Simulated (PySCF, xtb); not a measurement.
CH7FOSi2, SMILES O[Si@@H](F)C[SiH3]. Other conformers were not sampled.

Harmonic wavenumbers (cm⁻¹) from GFN2-xTB in xtb at its own minimum, in rising order: 33, 110, 112, 194, 214, 262, 305, 491, 521, 643, 675, 705, 724, 762, 783, 790, 794, 799, 858, 929, 1019, 1143, 1449, 2223, 2241, 2283, 2340, 2976, 2990, 3659.

Question: What does PBE-D3(BJ)/def2-SVP (PySCF) give at its own minimum? (An estimate is asked for; the answer gives what the named calculation found.)

Answer: 31, 106, 149, 216, 275, 280, 341, 478, 547, 666, 704, 738, 781, 798, 824, 867, 899, 912, 922, 937, 984, 1042, 1327, 2157, 2164, 2182, 2191, 2994, 3057, 3775. Paired by order, the mean absolute difference is 55 cm⁻¹ and the zero-point energies are 47.2 and 47.7 kcal/mol.
